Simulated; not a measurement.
The numbers below are computed, except where a source is named.
Ga IV, configuration [Ar] 3d8 4s2 (not the ground configuration).

Code: a radial shooting solver on a logarithmic mesh with Libxc functionals. Model: Dirac Kohn-Sham, PBE, spin-unpolarised, spherical densities, point nucleus; open shells are shared between the two j in proportion to 2j + 1.

Energy parts (eV):
| part | energy |
|---|---|
| total | -52797.685 |
| kinetic | 53854.136 |
| electron-nucleus | -125944.365 |
| Hartree | 21298.605 |
| exchange-correlation | -2006.061 |

Orbitals (lengths in bohr, moments of r in powers of bohr; r(max) is where P^2 peaks; r(90%) holds 90 % of the orbital's charge):
[
 {"orbital": "1s1/2", "occ.": "2", "eigenvalue (eV)": "-10282.74", "<r^4>": "0.00002600", "r(90%)": "0.0869", "r(max)": "0.03178", "small-component weight": "1.25e-02"},
 {"orbital": "2s1/2", "occ.": "2", "eigenvalue (eV)": "-1319.189", "<r^4>": "0.005428", "r(90%)": "0.337", "r(max)": "0.1825", "small-component weight": "2.41e-03"},
 {"orbital": "2p1/2", "occ.": "2", "eigenvalue (eV)": "-1174.196", "<r^4>": "0.003842", "r(90%)": "0.308", "r(max)": "0.1445", "small-component weight": "2.40e-03"},
 {"orbital": "2p3/2", "occ.": "4", "eigenvalue (eV)": "-1146.558", "<r^4>": "0.004085", "r(90%)": "0.313", "r(max)": "0.1474", "small-component weight": "2.35e-03"},
 {"orbital": "3s1/2", "occ.": "2", "eigenvalue (eV)": "-201.3932", "<r^4>": "0.3604", "r(90%)": "0.958", "r(max)": "0.5614", "small-component weight": "5.62e-04"},
 {"orbital": "3p1/2", "occ.": "2", "eigenvalue (eV)": "-154.2259", "<r^4>": "0.4375", "r(90%)": "1.01", "r(max)": "0.5567", "small-component weight": "5.16e-04"},
 {"orbital": "3p3/2", "occ.": "4", "eigenvalue (eV)": "-150.4354", "<r^4>": "0.4637", "r(90%)": "1.02", "r(max)": "0.5647", "small-component weight": "5.04e-04"},
 {"orbital": "3d3/2", "occ.": "3.2", "eigenvalue (eV)": "-70.8602", "<r^4>": "0.9281", "r(90%)": "1.20", "r(max)": "0.5166", "small-component weight": "3.93e-04"},
 {"orbital": "3d5/2", "occ.": "4.8", "eigenvalue (eV)": "-70.3235", "<r^4>": "0.9480", "r(90%)": "1.20", "r(max)": "0.5192", "small-component weight": "3.89e-04"},
 {"orbital": "4s1/2", "occ.": "2", "eigenvalue (eV)": "-42.2707", "<r^4>": "21.59", "r(90%)": "2.67", "r(max)": "1.620", "small-component weight": "9.48e-05"},
 {"orbital": "4p1/2", "occ.": "0", "eigenvalue (eV)": "-32.0274", "<r^4>": "37.44", "r(90%)": "3.07", "r(max)": "1.822", "small-component weight": "7.47e-05"},
 {"orbital": "4p3/2", "occ.": "0", "eigenvalue (eV)": "-31.6365", "<r^4>": "39.02", "r(90%)": "3.10", "r(max)": "1.845", "small-component weight": "7.35e-05"}
]

The highest occupied level is 4s1/2 at -42.271 eV. Summed over all electrons, <r^2> = 17.21 bohr^2, which gives a Langevin (diamagnetic) susceptibility term of -13.6 x 10^-6 cm^3/mol.

Cost: the calculation behind this took 0.08 s of wall time on one thread (processor not recorded).
